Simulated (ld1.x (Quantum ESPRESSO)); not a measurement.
## Scattering properties, ultrasoft potential for uranium (U)

| Item | Value |
| --- | --- |
| Element | U |
| Generator | ld1.x (Quantum ESPRESSO) 7.5 |
| Type | ultrasoft |
| Functional | LDA (PZ) |
| Relativity | fully relativistic |
| Frozen core | [Xe] 4f14 5d10 |
| Valence charge | 14 |
| Reference configuration | 5f2 6s2 6p6 6d2 7s2 7p0 |
| Partial waves | 6s (bound): rcut 1.85, rcutus 2.05 bohr; 7s (bound): rcut 1.85, rcutus 2.05 bohr; 6p (bound): rcut 2.30, rcutus 2.75 bohr; 7p (bound, empty): rcut 2.30, rcutus 2.75 bohr; 6d (bound): rcut 2.85, rcutus 3.65 bohr; 6d channel at 0.8 Ry: rcut 2.85, rcutus 3.65 bohr; 5f (bound): rcut 1.35, rcutus 1.45 bohr; 5f channel at -0.15 Ry: rcut 1.35, rcutus 1.45 bohr |
| Local potential | all-electron potential smoothed inside 2.60 bohr (lloc = -1) |
| Core correction | a·sin(br)/r model core inside 1.25 bohr |
| Augmentation charge | PSQ, radius 0.95 bohr |

Open shells are filled in proportion to 2j + 1 (rel_dist='average').

The phase is arctan(r·u′/u) with u = r·R(r), unwrapped; energies in Ry, scanned from -6 to 5 Ry. A pole is an energy at which the radial function vanishes at the test radius. The pseudo phase is shifted by a multiple of π to meet the all-electron one at the reference energy, and phase errors are pseudo minus all-electron; the curves can meet again beyond the range given. Levels narrower than the energy grid can be missing from the lists of poles.

| channel | radius (bohr) | reference energy (Ry) | poles, all-electron | poles, pseudo | unbroken range about the reference energy with phases within 0.05 rad | phase error 1 Ry above the reference energy (rad) |
| --- | --- | --- | --- | --- | --- | --- |
| s | 3.94 | -0.35 | -3.71, 0.49, 4.69 | -3.71, 0.48, 3.48 | below 1.5 | -0.004 |
| p1/2 | 3.94 | -0.14 | -2.38, 1.15 | -2.38, 1.11 | -2.3 to 2.2 | -0.005 |
| p3/2 | 3.94 | -0.09 | -1.66, 1.63 | -1.66, 1.64 | below 3.2 | +0.001 |
| d3/2 | 3.94 | -0.27 | 0.00, 3.08 | -1.28, -0.00, 2.75 | -1.0 to 1.2 | -0.000 |
| d5/2 | 3.94 | -0.22 | 0.09, 3.22 | -2.50, 0.09, 3.03 | -2.3 to 1.3 | -0.000 |
| f5/2 | 3.94 | -0.51 | -0.49, 2.00 | -0.49, 2.00 | below 3.4 | +0.000 |
| f7/2 | 3.94 | -0.44 | -0.42, 2.04 | -0.42, 2.04 | below 3.5 | +0.000 |

The ghost test of this file was not conclusive. Its overlap operator is not positive definite in a basis up to 400 Ry (lowest eigenvalue s -0.57, p1/2 -0.33, p3/2 -0.01, d3/2 -0.61, d5/2 -0.40), so the file is unfit for use: the generalised eigenproblem breaks down once the basis is large enough, and its test numbers describe a broken file.

Phases in the f7/2 channel:

```tsv
E (Ry)	all-electron	pseudo
-6.00	1.470	1.470
-5.48	1.465	1.465
-4.96	1.460	1.460
-4.44	1.454	1.454
-3.92	1.447	1.447
-3.40	1.439	1.439
-2.88	1.428	1.428
-2.36	1.415	1.415
-1.84	1.397	1.397
-1.32	1.370	1.370
-0.80	1.318	1.318
-0.28	-1.805	-1.805
0.24	-2.001	-2.001
0.76	-2.866	-2.865
1.28	-4.404	-4.403
1.80	-4.657	-4.657
2.32	-4.768	-4.767
2.84	-4.883	-4.880
3.36	-5.212	-5.185
3.88	-7.252	-7.183
4.40	-7.679	-7.665
4.92	-7.780	-7.772
```

Cost: the run behind this took 5 s of wall time on one thread (processor not recorded).
